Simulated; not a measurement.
Energy profile

The step: CH₇BN₂ ([CH3][NH][BH][NH2]) → CH₄BN ([BH][N][CH3]) + NH₃ (still joined by a long B–N bond); bonds formed: N2–H5; bonds broken: N3–H5; bonds weakened to dative contacts: B1–N2 (atoms numbered as in the saddle structure below).

B1  (0.075, -0.854, 0.321)
N2  (1.644, -0.835, 0.269)
N3  (-0.160, 0.395, -0.145)
C4  (-1.365, 1.123, -0.386)
H5  (1.239, 0.260, -0.134)
H6  (-0.578, -1.785, 0.693)
H7  (2.142, -0.867, 1.151)
H8  (2.098, -1.452, -0.394)
H9  (-2.265, 0.546, -0.141)
H10  (-1.438, 1.423, -1.438)
H11  (-1.391, 2.046, 0.205)
(Å)

Electronic energies by CCSD(T) at an estimated basis limit (MP2 extrapolated from triple and quadruple zeta, plus CCSD(T) − MP2 in triple zeta), on PBE0-D4/def2-TZVP structures; CH₇BN₂, closed shell; no counterpoise correction. Basis: def2-TZVPP and def2-QZVPP; cores frozen in the correlated methods. Extrapolation: Hartree–Fock as exp(−7.88 √X), correlation as X^−2.97.

Question: Give the profile in kJ/mol, counted from the start structure. (Judge from chemistry; the value comes from the calculation.)

Answer: The calculation gives:
```csv
point,kJ/mol
start structure,0.0
saddle,242.3
end structure,193.3
"separated: CH₄BN (linked as [BH][N][CH3]; B1, N3, C4, H6, H9, H10, H11; singlet) + NH₃ (N2, H5, H7, H8; singlet)",209.6
```

No T1 diagnostic of these runs exceeds 0.015.

For scale, one of the runs: CCSD(T)/def2-TZVPP, 222 basis functions, launched by `dft run in.yaml --threads 4 --pin off --events-out ev --progress --plain --max-ram 9574MiB`. Hardware: 4 CPU threads of an Arm Neoverse V1, shared host. Wall time 52 s; peak host memory 3.7 GiB.
